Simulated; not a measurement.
Au III, configuration [Xe] 4f14 5d9. All-electron calculation, Dirac Kohn-Sham, revPBE, spin-unpolarised, spherical densities, finite nucleus; open shells fill j = l - 1/2 first; Fermi nuclear charge, rms radius 5.4371 fm. Program: a radial shooting solver on a logarithmic mesh with Libxc functionals.

Unscreened Slater integrals over Kohn-Sham orbitals (hartree). Large and small components are both included.

\begin{tabular}{lr}
integral & value \\ \hline
F0(5d5/2,5d5/2) & 0.59617 \\
F2(5d5/2,5d5/2) & 0.30783 \\
F4(5d5/2,5d5/2) & 0.20328 \\
F0(5d5/2,5d3/2) & 0.60669 \\
F2(5d5/2,5d3/2) & 0.31321 \\
G2(5d5/2,5d3/2) & 0.31278 \\
G4(5d5/2,5d3/2) & 0.20672 \\
F0(5d5/2,5p3/2) & 0.68063 \\
F2(5d5/2,5p3/2) & 0.33634 \\
G1(5d5/2,5p3/2) & 0.40674 \\
G3(5d5/2,5p3/2) & 0.25128 \\
F0(5d5/2,5p1/2) & 0.69927 \\
G3(5d5/2,5p1/2) & 0.22910 \\
F0(5d3/2,5d3/2) & 0.61785 \\
F2(5d3/2,5d3/2) & 0.31949 \\
F0(5d3/2,5p3/2) & 0.69691 \\
F2(5d3/2,5p3/2) & 0.34974 \\
G1(5d3/2,5p3/2) & 0.43014 \\
G3(5d3/2,5p3/2) & 0.26582 \\
F0(5d3/2,5p1/2) & 0.71727 \\
G1(5d3/2,5p1/2) & 0.39732 \\
F0(5p3/2,5p3/2) & 0.81889 \\
F2(5p3/2,5p3/2) & 0.44096 \\
F0(5p3/2,5p1/2) & 0.85473 \\
G2(5p3/2,5p1/2) & 0.44792 \\
F0(5p1/2,5p1/2) & 0.89759 \\
\end{tabular}

Time and hardware: the run behind this needed 0.21 s (wall time) on one thread (processor not recorded).
